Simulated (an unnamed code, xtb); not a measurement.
**CH6AlFMgSi: which of two structures lies lower**

Structure a is a singlet given by its coordinates and structure b is a singlet given by its coordinates. Both are isolated molecules in the gas phase, relaxed with PBE0-D3(BJ)/pcseg-1.

a (Å):

```yaml
atoms:
  - { symbol: C, position_ang: [2.0923, 0.4299, 1.7907] }
  - { symbol: Al, position_ang: [0.7414, -1.1263, 1.7376] }
  - { symbol: F, position_ang: [0.5808, -1.0212, -0.0884] }
  - { symbol: Mg, position_ang: [1.8719, 0.3707, -0.4682] }
  - { symbol: Si, position_ang: [3.6323, 0.0739, 2.4734] }
  - { symbol: H, position_ang: [1.7458, 1.4346, 2.0812] }
  - { symbol: H, position_ang: [2.4666, 1.1778, -1.8467] }
  - { symbol: H, position_ang: [4.4604, 1.0140, 3.2800] }
  - { symbol: H, position_ang: [4.2908, -1.2448, 2.2929] }
  - { symbol: H, position_ang: [1.4752, -2.5088, 2.0611] }
  - { symbol: H, position_ang: [-0.6403, -0.7048, 2.4069] }
```

Close contacts (Å): C1–Al2 2.06, C1–Mg4 2.27, C1–Si5 1.72, Al2–F3 1.84, Al2–Mg4 2.90, F3–Mg4 1.94, C1–H6 1.10, Al2–H10 1.60, Al2–H11 1.59, Mg4–H7 1.70, Si5–H8 1.49, Si5–H9 1.48.

b (Å):

| atom | x (Å) | y (Å) | z (Å) |
| --- | --- | --- | --- |
| C | 0.8285 | 0.0275 | -1.4249 |
| Al | 0.4826 | -1.0688 | 0.1439 |
| F | -1.2893 | -1.2122 | 0.2671 |
| Mg | -2.4071 | 0.4578 | -0.0618 |
| Si | 0.0321 | 1.4053 | -0.3534 |
| H | 1.2808 | -2.0301 | 1.0984 |
| H | 1.8976 | 0.1689 | -1.6347 |
| H | 0.2965 | -0.1708 | -2.3612 |
| H | 0.9182 | 2.5954 | -0.1566 |
| H | 0.4321 | 0.6284 | 1.0140 |
| H | -4.1167 | 0.4607 | -0.0241 |

Close contacts (Å): C1–Al2 1.94, C1–Si5 1.92, Al2–F3 1.78, Al2–Si5 2.56, F3–Mg4 2.04, Mg4–Si5 2.63, C1–H7 1.10, C1–H8 1.09, Al2–H6 1.57, Al2–H10 1.91, Mg4–H11 1.71, Si5–H9 1.50, Si5–H10 1.62.

Task: Estimate which is lower in electronic energy at CCSD(T)/def2-SVP + ΔMP2/def2-TZVPP, and by roughly how much.

Result: The CCSD(T)/def2-SVP + ΔMP2/def2-TZVPP calculation puts structure b lower, by 13.9 kcal/mol.

Level by level:

| level | geometry | E(b) − E(a) (kcal/mol) | departure from the last row (kcal/mol) | job, with rough time for the two |
| --- | --- | --- | --- | --- |
| PBE0-D3(BJ)/pcseg-1 | PBE0-D3(BJ)/pcseg-1 | −18.8 | −4.9 | optimisation, 81 s |
| HF/def2-SVP | PBE0-D3(BJ)/pcseg-1 | −11.3 | +2.6 | part of the CCSD(T) run |
| MP2/def2-SVP | PBE0-D3(BJ)/pcseg-1 | −11.8 | +2.1 | part of the CCSD(T) run |
| CCSD(T)/def2-SVP | PBE0-D3(BJ)/pcseg-1 | −12.5 | +1.4 | single point |
| CCSD(T)/def2-SVP + ΔMP2/def2-TZVPP | PBE0-D3(BJ)/pcseg-1 | −13.9 |  | single point, 37 s |

None of the levels shown reverses the order. The largest departure from CCSD(T)/def2-SVP + ΔMP2/def2-TZVPP is that of PBE0-D3(BJ)/pcseg-1, 4.9 kcal/mol. Levels run at GFN2-xTB geometries aren't shown. The last row adds to CCSD(T) the change of the MP2 difference between the two basis sets, here −1.4 kcal/mol.

With harmonic frequencies from PBE0-D3(BJ)/pcseg-1 (ideal gas, rigid rotor, one conformer each, 298.15 K, 1 atm): on the last row, ΔE + ΔZPE = −11.2, ΔH = −11.7, ΔG = −10.3 kcal/mol.

The correlated steps freeze 13 core orbitals; the last core shell of Mg is correlated, in a basis made for valence electrons. Codes used: unnamed code; the last row on 2 threads of Arm Neoverse V2 on a shared host.
